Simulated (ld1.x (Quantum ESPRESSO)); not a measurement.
## berkelium, TM: configuration errors across variants

- Element: Bk
- Generator: ld1.x (Quantum ESPRESSO) 7.5
- Type: norm-conserving Troullier–Martins (Kleinman–Bylander form)
- Functional: PBE
- Relativity: scalar-relativistic
- Frozen core: [Rn]
- Valence charge: 11
- Reference configuration: 5f8 6d1 7s2 7p0
- Partial waves: 7p (bound, empty): rc 3.35 bohr; 6d (bound): rc 3.05 bohr; 5f (bound): rc 1.45 bohr; 7s (bound): rc 2.50 bohr
- Local potential: the s channel
- Core correction: a·sin(br)/r model core inside 1.15 bohr

All-electron excitation energies from the reference (eV): (1) 5f9 6d0 7s2 7p0 -4.216; (2) 5f9 6d0 7s1 7p0 2.308; (3) 5f9 6d0 7s0 7p0 14.487; (4) 5f9 6d0.5 7s1.5 7p0 -2.695; (5) 5f9 6d1 7s1 7p0 -1.172; (6) 5f8 6d0 7s2 7p0 5.114; (7) 5f8 6d0 7s0 7p0 39.089.

Tests that are not counted but printed errors over 1 eV. “local potential the d channel”: 5f9 6d0.5 7s1.5 7p0 (solver errors, printed error -963 eV); 5f9 6d1 7s1 7p0 (solver errors, printed error -954 eV); 2 more.

4 further variants failed, have other tests or another functional or relativity, and are left out.

A true bound ghost makes a file unfit for plane-wave use even where its test errors are small: the radial tests pick states by their node count and pass the ghost by. Where a test does run into it, the solver fails or the error is huge.

Errors AE − PS in meV (a dash: test not solved or not reliable):

```csv
change,(1),(2),(3),(4),(5),(6),(7),bound ghosts
base,-691,-750,-795,-749,-808,-20,-297,none
"all radii but the core radius scaled by about 0.90 (s 2.24, p 3.00, d 2.74, f 1.30 bohr)",–,-606,-619,-582,-637,+2.4,-304,p
wave 5f (bound): rc 1.45 bohr becomes 5f (bound): rc 1.02 bohr,-711,-772,-821,-768,-825,-20,-298,none
wave 7p (bound): rc 3.35 bohr becomes 7p (bound): rc 4.04 bohr,-691,-750,-795,-749,-808,-20,-297,none
local potential the d channel,–,–,-517,–,–,-69,-281,s
wave 6d (bound): rc 3.05 bohr becomes 6d (bound): rc 3.40 bohr,-697,–,-801,-754,-811,-18,-294,none
wave 6d (bound): rc 3.05 bohr becomes 6d (bound): rc 1.94 bohr,-701,-760,-806,-756,-812,-19,-295,none
```

Task: Give the same row for: core correction a·sin(br)/r model core inside 1.62 bohr.

Result: -676, -732, -774, -735, -794, -20, -297; bound ghosts: none.

Cost: 8 timed runs behind this took 3.3 to 5.1 s of wall time each (median 3.4 s), on one thread (processor not recorded).
